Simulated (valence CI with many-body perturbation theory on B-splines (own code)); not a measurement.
Results of a calculation; reference values are marked as such.
# Run record, Ra⁴⁸⁺

Level of theory: valence CI with perturbative core correlation (CI+MBPT): four valence electrons over a frozen Dirac-Fock core [Kr], radial functions for each j: 6 s, 6 p, 5 d, 5 f, 1 g, with the one-electron correlation potential Σ1 (screened to all orders), the two-electron term Σ2, the three-electron term Σ3, Breit, model QED; selected single and double excitations, second order for the rest, scaled by the run's own slope (own B-spline code, finite nucleus).

Command, and the settings that its task file holds:

```sh
python run_cv.py task.json out
```

```
atom Ra  Z=88  mass_number=226  rms_radius_fm=5.7211
core [Kr]
valence 4d4
avg = 1
basis = S
breit = 1
cap = 10000
capref = 1200
cscale = 1
de = 0.0
dress = 0
eps = 2e-08
extrap = 1
h = 1.1
hh = 1
l2 = 3
lcore = 6
maxit = 60
n2 = 5
natural = 1
nlev = 20
nno = [3, 3, 3, 3, 1]
nroot = 26
nsp = [3, 3, 2, 2, 0]
pt2 = 1
qed = 1
rpa = 1
s1 = 1
s2 = 1
s3 = 1
screen = 1
tol = 2e-05
whole = 1
```

It took 24 s on 1 thread of Arm Neoverse V1 (shared host).

Log. The first blocks belong to the next ion, which gives the ionisation energy. Fields: 2J, parity (1 odd), roots, reference size, generating configurations, candidates as configurations/state functions, variational space P, stored matrix elements, Davidson steps; e2 is the range of second-order energies in hartree. The first line gives the box (bohr), its intervals, the orbitals and the steps of their self-consistent field. Window is the range of levels sought, series limit the energy at which the first omitted orbital would enter, core excitation an estimate of the first excitation out of the core, left out the lowest levels not solved, and shifts from estimates the range by which levels moved from their first estimate, all in cm⁻¹.

```
rmax 3.0 intervals 30 orbitals 40 references ['4d4', '4d3 4f', '4d2 4f2', '4d3 5s', '4d 4f3'] scf 4 t 0.5
2J=3 par=0 roots 2 ref 38 generators 4 cand 1144/2800 P 424/999 nnz 0 it 0
2J=3 par=0 roots 2 ref 38 generators 8 cand 1378/3309 P 686/1708 nnz 0 it 5
   second order: generators 10 cand 1434/3367 e2 -0.00001 -0.00000
reference levels 697, estimated 33, window 1094632 1/cm; series limit 10639695, core excitation 1676541
2J=0 par=0 roots 4 ref 26 generators 8 cand 2705/6254 P 1097/2104 nnz 0 it 4
2J=0 par=0 roots 4 ref 26 generators 10 cand 2495/5782 P 1399/2964 nnz 1.2e+06 it 4
   second order: generators 14 cand 3337/7668 e2 -0.00001 -0.00000
2J=2 par=0 roots 4 ref 44 generators 7 cand 3179/18955 P 729/3559 nnz 3e+06 it 5
2J=2 par=0 roots 4 ref 44 generators 10 cand 2946/17939 P 1155/5932 nnz 6.4e+06 it 5
   second order: generators 11 cand 3158/19173 e2 -0.00002 -0.00001
2J=8 par=0 roots 6 ref 85 generators 7 cand 3355/32394 P 480/3596 nnz 3.2e+06 it 4
2J=8 par=0 roots 6 ref 85 generators 11 cand 3202/31367 P 1183/8481 nnz 1.3e+07 it 5
   second order: generators 15 cand 3191/35013 e2 -0.00004 -0.00001
2J=4 par=0 roots 6 ref 78 generators 8 cand 3390/29043 P 516/3608 nnz 3e+06 it 5
2J=4 par=0 roots 6 ref 78 generators 11 cand 3217/28013 P 1260/8799 nnz 1.3e+07 it 6
   second order: generators 15 cand 3813/35196 e2 -0.00003 -0.00001
2J=6 par=0 roots 5 ref 77 generators 6 cand 3375/33123 P 442/3599 nnz 3.3e+06 it 4
2J=6 par=0 roots 5 ref 77 generators 10 cand 3235/32100 P 1119/8657 nnz 1.4e+07 it 5
   second order: generators 12 cand 3250/35345 e2 -0.00003 -0.00002
2J=10 par=0 roots 2 ref 63 generators 3 cand 2479/22946 P 535/3582 nnz 3.3e+06 it 4
2J=10 par=0 roots 2 ref 63 generators 7 cand 3022/26124 P 878/5557 nnz 7.1e+06 it 4
   second order: generators 8 cand 2679/24149 e2 -0.00002 -0.00002
2J=12 par=0 roots 2 ref 54 generators 2 cand 403/1446 P 749/3324 nnz 2.9e+06 it 3
2J=12 par=0 roots 2 ref 54 generators 7 cand 2600/19399 P 897/4166 nnz 3.9e+06 it 5
   second order: generators 9 cand 3144/26171 e2 -0.00002 -0.00002
left out: unestimated 1634977, estimated 1219536, shifts from estimates -51 to 0
operators 1.7
```

The Davidson iterations converged. The settings are bad on purpose, so the numbers may not be properties of the ion.

The last digits are not significant, and no measured levels were compared; by estimate large intervals hold to a few tenths of a per cent, small ones and those within an open d or f shell to about a per cent. Only levels of the ground parity were solved; by the run's estimate the other parity begins above the list, which can be wrong where configurations are misplaced.

```
Valence energy                            : -407.5235 hartree
Ionisation energy                         : 2665.2 eV (NIST: 2662 ± 4 eV (theoretical))
Reference configurations for the orbitals : 4d4, 4d3 4f, 4d2 4f2, 4d3 5s, 4d 4f3
Radial orbitals                           : 40
Box radius                                : 3.047 bohr
Largest variational space                 : 8799
Lowest levels                             : (4d3/2^4) J=0 0.000, (4d3/2^3 4d5/2) J=1 41.476, (4d3/2^3 4d5/2) J=4 47.890, (4d3/2^3 4d5/2) J=2 49.277, (4d3/2^3 4d5/2) J=3 50.810, (4d3/2^2 4d5/2^2) J=2 [a] 87.387, (4d3/2^2 4d5/2^2) J=0 [a] 87.417, (4d3/2^2 4d5/2^2) J=4 [a] 89.229, (4d3/2^2 4d5/2^2) J=3 [a] 89.849, (4d3/2^2 4d5/2^2) J=5 92.111, (4d3/2^2 4d5/2^2) J=6 93.956, (4d3/2^2 4d5/2^2) J=1 94.320, (4d3/2^2 4d5/2^2) J=3 [b] 95.792, (4d3/2^2 4d5/2^2) J=4 [b] 96.488 eV
```

Levels are named by their leading jj configuration (3d3/2^4 stands for four electrons in 3d with j = 3/2), which in mixed levels can hold well under half, so a name can repeat and another be missing. Letters in brackets count levels of one name in rising energy.
